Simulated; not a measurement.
CH9FSi2, singlet: at a first-order saddle point.

The input file, in.yaml:

```yaml
crystal:
  periodic: [false, false, false]
  atoms:
    - {symbol: Si, position_ang: [-0.299539, -0.738480, 0.117714]}
    - {symbol: C, position_ang: [-0.399173, 0.827730, 1.560743]}
    - {symbol: H, position_ang: [-1.794172, -0.579026, 0.056210]}
    - {symbol: H, position_ang: [-0.157000, -2.100089, 0.680497]}
    - {symbol: Si, position_ang: [0.398840, -0.239790, -2.054525]}
    - {symbol: H, position_ang: [0.724721, 0.271490, 1.204699]}
    - {symbol: F, position_ang: [1.589524, -0.422948, 0.663354]}
    - {symbol: H, position_ang: [-0.907240, 1.552183, 0.927539]}
    - {symbol: H, position_ang: [0.309413, 1.395682, 2.182640]}
    - {symbol: H, position_ang: [-1.094041, 0.339559, 2.240531]}
    - {symbol: H, position_ang: [0.641052, 1.228251, -2.131026]}
    - {symbol: H, position_ang: [-0.664542, -0.582856, -3.037962]}
    - {symbol: H, position_ang: [1.652157, -0.951604, -2.410413]}
basis:
  gaussian: {orbitals: def2-TZVPP}
hamiltonian: {xc: pbe}
correlation: {method: rpa}
```

Run by:

```bash
dft run in.yaml --threads 8 --pin off --events-out ev --progress --plain --max-ram 19148MiB
```

The run's output:

```
Functional definition: PBE
  name "PBE"
  cite "Perdew, Burke & Ernzerhof, Phys. Rev. Lett. 77, 3865 (1996) doi:10.1103/PhysRevLett.77.3865"
  parent pbe
  parameter kappa = 0.804
  parameter beta = 0.06672455060314922
  exchange = pbe_x(kappa = kappa, mu = beta*pi^2/3)
  correlation = pbe_c(beta = beta)
1561 factors; integrals over basis functions are off by at most 8.3e-4 eV
mean field evaluation 1: about -19635.6251 eV, gradient 6.2e1 eV
mean field evaluation 2: about -19635.6117 eV, gradient 6.2e1 eV
mean field evaluation 4: about -19643.4591 eV, gradient 1.7e1 eV
mean field evaluation 8: about -19644.0374 eV, gradient 5.4e-1 eV
mean field evaluation 16: about -19644.0380 eV, gradient 1.1e-4 eV
mean field -19644.03804260 eV, -721.9050828584 hartree, gradient 9.6e-6 eV, S^2 0.000000; 0 other end points of the search recorded, 0 dependent functions left out
12 core orbitals not correlated: weight in the atoms' cores, before any rotation towards them, 1.000 or more for the frozen orbitals, at most 0.000 for the correlated occupied ones
reference -19601.40812754 eV, -720.3384623754 hartree; 14, 14 occupied and 246, 246 virtual orbitals, 1561 factors
Total energy: -19636.52782348 eV, -721.6290873962 hartree
```

Hardware: 8 CPU threads of an Intel Xeon 6975P-C, shared host. Wall time 1.7 s; peak host memory 0.69 GiB.
